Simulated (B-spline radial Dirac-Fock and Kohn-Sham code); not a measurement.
Compton profile of Cm⁹²⁺

System: Cm⁹²⁺, configuration [He] 2s2.

Method: the impulse approximation on Dirac-Fock densities. Computed with a radial finite-basis atomic code. pz is in atomic units of momentum; subshell profiles are per electron, for a selection of subshells; open shells are spread over both j values by their weights.

```
 pz   J total  J 1s1/2   J 2s1/2
  0   0.06151  0.00689    0.0239
1.2   0.06134  0.00689    0.0238
1.4   0.06128  0.00689    0.0237
1.6   0.06121  0.00689    0.0237
1.8   0.06113  0.00689    0.0237
  2   0.06104  0.00689    0.0236
2.5   0.06078  0.00688    0.0235
  3   0.06046  0.00688    0.0234
  4   0.05966  0.00687    0.0230
  5   0.05865  0.00685    0.0225
  7   0.05607  0.00681    0.0212
 10   0.05109  0.00673    0.0188
 15   0.04125  0.00654    0.0141
 20   0.03161  0.00628   0.00952
 30   0.01809  0.00562   0.00342
 40   0.01203  0.00486   0.00115
 60  0.007975  0.00337  0.000613
100  0.003661  0.00144  0.000390
```

J(0) = 0.06151. The 2s1/2 subshell gives the largest part, 78 %.

Mean momentum ⟨p⟩ by subshell (a.u.): 1s1/2 122, 2s1/2 45.0.
